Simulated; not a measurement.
Results of a calculation; reference values are marked as such.
The iodine ion I26+, 27 electrons, occupied as [Ar] 3d9 (the NIST ground configuration). Code: a radial shooting solver on a logarithmic mesh with Libxc functionals. Model: scalar-relativistic Kohn-Sham, SCAN, spin-polarised, spherical densities, finite nucleus; open shells are filled with parallel spins first (spin-orbit coupling, left out, can overturn this in heavy ions); meta-GGA in the generalised Kohn-Sham scheme; Fermi nuclear charge, rms radius 4.75 fm.

Unscreened Slater integrals over Kohn-Sham orbitals (cm^-1). They are taken over the spin-up orbitals.

F0(3d,3d): 721340
F2(3d,3d): 365890
F4(3d,3d): 234980
F0(3d,3p): 678600
F2(3d,3p): 328460
G1(3d,3p): 366020
G3(3d,3p): 239490
F0(3d,3s): 673050
G2(3d,3s): 278110
F0(3p,3p): 653050
F2(3p,3p): 329520
F0(3p,3s): 647810
G1(3p,3s): 424720
F0(3s,3s): 643950

Derived for the open shells (J is the average intra-shell exchange parameter used in DFT+U). 3d: Racah B = F2/49 - 5 F4/441 = 4803 cm^-1, C = 35 F4/441 = 18650 cm^-1, C/B = 3.88, F4/F2 = 0.642, J = (F2 + F4)/14 = 42920 cm^-1.

The run behind this took 0.15 s of wall time on one thread (processor not recorded).
